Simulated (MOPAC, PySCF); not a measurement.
C10F10Fe with the pieces (SMILES) Fc1c(F)c(F)[c-](F)c1F, start 2, neutral singlet in the gas phase. The multiplicity was assumed; other spin states weren't computed. The geometry has D5h symmetry (within 0.05 Å) and had no frequency check at the DFT level, so a distortion to lower symmetry isn't ruled out.

Cartesian coordinates (Å):
```xyz
21

Fe    -0.0001     0.0001     0.0000
C      1.2319    -0.0034     1.5927
C      0.3859     1.1658     1.5958
C     -0.9876     0.7226     1.5993
C     -0.9904    -0.7206     1.5983
C      0.3813    -1.1693     1.5943
F      2.5614    -0.0060     1.6610
F      0.7994     2.4293     1.6677
F     -2.0613     1.5060     1.6748
F     -2.0671    -1.5000     1.6728
F      0.7899    -2.4344     1.6645
C      1.2234     0.0023    -1.5992
C      0.3738     1.1690    -1.5964
C     -0.9982     0.7215    -1.5931
C     -0.9967    -0.7217    -1.5939
C      0.3764    -1.1662    -1.5978
F      2.5526     0.0038    -1.6746
F      0.7831     2.4337    -1.6689
F     -2.0747     1.5018    -1.6619
F     -2.0715    -1.5042    -1.6636
F      0.7884    -2.4300    -1.6716
```
Charge 0, multiplicity 1.

All levels are single points at this geometry (PBE-D3(BJ)/def2-SVP); Pople sets use spherical d functions. Orbital energies aren't observables, and empty levels follow the basis.

| level | HOMO (eV) | LUMO (eV) | gap (eV) | dipole (D) | vertical IE, Delta-SCF (eV) |
|---|---|---|---|---|---|
| B3LYP-D3(BJ)/def2-SVP in PySCF | -7.21 | -1.58 | 5.63 | 0.00 | 8.37 |
| PBE-D3(BJ)/def2-SVP in PySCF | -5.64 | -2.43 | 3.21 | 0.00 | – |
| TPSSh-D3(BJ)/def2-SVP in PySCF | -6.49 | -1.97 | 4.52 | 0.00 | 8.30 |
| B3LYP/6-31G* (LANL2DZ on Fe) in PySCF | -7.17 | -1.44 | 5.74 | 0.00 | 8.27 |
| PBE/6-31G* (LANL2DZ on Fe) in PySCF | -5.58 | -2.26 | 3.32 | 0.00 | 8.17 |
| HF/6-31G* (LANL2DZ on Fe) in PySCF | -10.68 | 1.76 | 12.44 | 0.00 | – |
| PM6 in MOPAC | -10.06 | -2.08 | 7.98 | 0.00 | – |
| PM7 in MOPAC | -12.14 | -2.34 | 9.80 | 0.00 | – |
